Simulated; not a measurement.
The first iterations of a band of C2H7BS + H2 (13 atoms, charge 0, multiplicity 1).

Computed with RKS PBE0-D4/def2-SVP.

| Item | Value |
| --- | --- |
| movable images | 7 |
| climbing image | yes |
| spring | 5.0 eV/Å² |
| optimiser | quadratic models (default) |
| start path | through a guess of the saddle point |
| force threshold | 0.05 eV/Å |
| iteration limit | 60 |
| end points | relaxed |

First end point:

```xyz
13
Properties=species:S:1:pos:R:3
B 0.230 -0.038 0.504
S 1.829 0.778 0.639
C -1.129 0.745 0.616
C 0.259 -1.594 0.269
H 0.844 0.709 -2.400
H 0.367 0.590 -2.982
H 1.408 2.051 0.808
H -1.042 1.839 0.675
H -1.783 0.494 -0.236
H -1.668 0.398 1.516
H -0.386 -2.103 1.008
H -0.185 -1.815 -0.718
H 1.257 -2.054 0.303
```

Last end point:

```xyz
13
Properties=species:S:1:pos:R:3
B -0.149 0.011 -0.386
S 1.648 0.941 0.379
C -1.291 0.712 0.492
C 0.139 -1.542 -0.121
H 2.546 0.573 -0.562
H -0.080 0.373 -1.554
H 1.522 2.187 -0.130
H -1.369 1.804 0.361
H -2.258 0.295 0.156
H -1.220 0.497 1.572
H 0.239 -1.802 0.947
H -0.737 -2.102 -0.496
H 1.012 -1.948 -0.658
```

| iteration | highest image above the first end (eV) | largest band force component (eV/Å) |
| --- | --- | --- |
| 1 | 1.330 | 4.455 |
| 2 | 1.068 | 1.910 |
| 3 | 1.060 | 2.163 |

Does the band converge within its limit, and where does its top end?

The forces met the threshold. It ended after 9 iterations with the highest image 1.048 eV above the first end. A vibrational analysis at the climbing image gives one clearly imaginary mode, 654i cm⁻¹: a first-order saddle point. The orbitals stay closed-shell, which can raise the energy where a bond breaks towards radicals; this wasn't checked here.

Run time: 100 s on 2 threads of Intel(R) Xeon(R) 6975P-C (Granite Rapids) (shared host), peak memory 0.23 GiB.
